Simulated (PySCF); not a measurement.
A drawing and its optimised geometry.

CH4Al2BrCl3. Drawn bonds (atoms numbered from 1): Cl1–C2, C2–Al3, Al3–Br4, Al3–Cl5, Cl5–Al6, Al6–Cl7, Al3–Cl7, C2–H8, C2–H9, Al6–H10, Al6–H11.

Geometry after optimisation with GFN2-xTB (Å):

```
atom  x, y, z in Å
Cl1   -2.127    1.212    1.235
C2    -1.797    0.960   -0.552
Al3   -0.691   -0.444    0.327
Br4   -1.500   -2.276    1.371
Cl5    0.641   -1.335   -1.283
Al6    2.384   -0.444   -0.377
Cl7    1.139    0.424    1.202
H8    -2.768    0.784   -1.013
H9    -1.421    1.914   -0.926
H10    2.878    0.734   -1.241
H11    3.267   -1.527    0.272
```

Here a drawn bond counts as lost beyond 1.3 times the sum of covalent radii plus 0.1 Å; another pair counts as a new contact within 1.08 times that sum, or 1.2 times among H, C, N, O, F, S and Cl. Covalent radii used (Å): Al 1.21, Br 1.2, C 0.73, Cl 1.02, H 0.31.

Q: Which drawn bonds no longer describe this geometry, and which new contacts appear?

A: No drawn bond is lost. New contacts: Cl1–Al3 (2.37 Å; radii sum 2.23 Å). The tight-binding optimisation can itself be at fault, so a check at a higher level is due before the drawing is dismissed.

Q: How long is each drawn bond in this geometry?

A: 
```
drawn bond  length (Å)  over radii sum
    Cl1–C2       1.835            1.05
    C2–Al3       1.992            1.03
   Al3–Br4       2.258            0.94
   Al3–Cl5       2.271            1.02
   Cl5–Al6       2.157            0.97
   Al6–Cl7       2.190            0.98
   Al3–Cl7       2.206            0.99
     C2–H8       1.089            1.05
     C2–H9       1.091            1.05
   Al6–H10       1.542            1.01
   Al6–H11       1.541            1.01
```

The numbers are calculated, not measured.

Timing: the PBE0/pcSseg-1 NMR shielding run behind this (11 atoms in its input) needed 64 s of wall time on one thread of Arm Neoverse N1, with a peak memory of 0.84 GiB. The host was shared with other jobs.
